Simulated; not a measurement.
Input file:

```yaml
crystal:
  periodic: [false, false, false]
  atoms:
    - { symbol: Ga, position_ang: [0.0, 0.0, 0.0] }
    - { symbol: H, position_ang: [0.0, 0.0, 1.82] }
    - { symbol: O, position_ang: [1.5501, 0.0, -0.895] }
    - { symbol: H, position_ang: [1.85, -0.9519, -1.0499] }
    - { symbol: O, position_ang: [-1.5501, 0.0, -0.895] }
    - { symbol: H, position_ang: [-2.0598, -0.8467, -0.6865] }
    - { symbol: F, position_ang: [0.0, 0.0, 3.04] }
magnetization:
  spin_polarized: true
  initial_magnetization: 1
basis:
  gaussian: { orbitals: def2-SVP }
hamiltonian:
  xc: pbe
relax:
  f_tol: 0.15
  max_steps: 25
  restrain:
    - { distance: [1, 6], at: 0.92, k: 30.0 }
    - { distance: [0, 1], at: 2.77, k: 30.0 }
output:
  orbitals: {}
```

Run as:

```bash
$ dft run input.yaml --threads 2 --pin off --max-ram 3072MiB --backend cpu --events-out ev --progress --plain --runs-dir out
```

Hardware: 2 threads of Intel(R) Xeon(R) Processor @ 2.50GHz (Skylake/Cascade Lake), on a shared host.

**Question.** Roughly how long does this run take, and how much memory?

**Answer.** 100 s, with a peak of 0.17 GiB, for 24 ionic steps.
